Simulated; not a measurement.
Reactions of CH6BClOSi, SMILES `BOC[SiH2]Cl`.

Program: an electronic-structure code. Geometries: PBE0-D4/def2-TZVP. ΔE: electronic, gas phase. CCSD(T)/CBS is the MP2 limit (def2-TZVPP, def2-QZVPP) plus CCSD(T) − MP2 in def2-TZVPP, frozen cores. This one scheme is used for every species. def2 core potentials past Kr. For Br, Ge, Sn outer-core shells are correlated without core-valence functions, which leaves a few kJ/mol of doubt a bond. Scalar relativity is left out up to krypton. Each species was taken in one conformer, which may not be the lowest. Close contacts that the SMILES don't draw, and that count in the energies: Br···Al 2.84 Å in `[NH2][AlH][CH2]Br`; Cl···Al 2.70 Å in `[NH2][AlH][CH2]Cl`.

```csv
reaction,CCSD/CBS(def2) (eV),CCSD(T)/CBS(def2) (eV)
`BOC[SiH2]Cl` + `OCS` → `BSCO` + `OC[SiH2]Cl`,0.40,0.36
`BOC[SiH2]Cl` + `O[SiH2]F` → `F[SiH2]O[SiH2]Cl` + `BOC`,-1.40,-1.37
`BOC[SiH2]Cl` + `C[SiH2][SiH2]S` → `BS[SiH2][SiH2]C` + `OC[SiH2]Cl`,0.58,0.55
`BOC[SiH2]Cl` + `[NH2][GeH2][Cl]` → `Cl[SiH2][NH][GeH2][Cl]` + `BOC`,-0.88,-0.87
`BOC[SiH2]Cl` + `CCN` → `BNCC` + `OC[SiH2]Cl`,-0.09,-0.10
`BOC[SiH2]Cl` + `C[SiH2]C(N)F` → `BOC[SiH2]C` + `NC(F)[SiH2]Cl`,0.02,0.02
`BOC[SiH2]Cl` + `[GeH3][SnH3]` → `Cl[SiH2][SnH3]` + `BO[CH2][GeH3]`,0.40,0.39
`BOC[SiH2]Cl` + `[SiH3]S` → `[SiH3]SC[SiH2]Cl` + `BO`,-0.48,-0.51
`BOC[SiH2]Cl` + `[NH2][AlH][CH2]Br` → `BOC[SiH2]Br` + `[NH2][AlH][CH2]Cl`,0.17,0.17
`BOC[SiH2]Cl` + CH₃OH → `CO[SiH2]Cl` + `BOC`,-1.26,-1.24
```

Largest T1 diagnostic: 0.014, for `BSCO`.

Wall-clock times of runs on species here (5 to 14 atoms): PBE0-D4/def2-TZVPP single point (27 runs), 0.65 to 6.5 s each on 2 to 4 threads, plus one NVIDIA H100 GPU for one of the runs; CCSD(T)/def2-TZVPP single point (27 runs), 2.5 s to 4.8 min each on 2 to 4 threads, plus one NVIDIA H100 GPU for one of the runs. They ran on various AMD EPYC, Arm Neoverse and Intel Xeon processors (where recorded). Some hosts and some GPUs were shared, and the program was a development build.
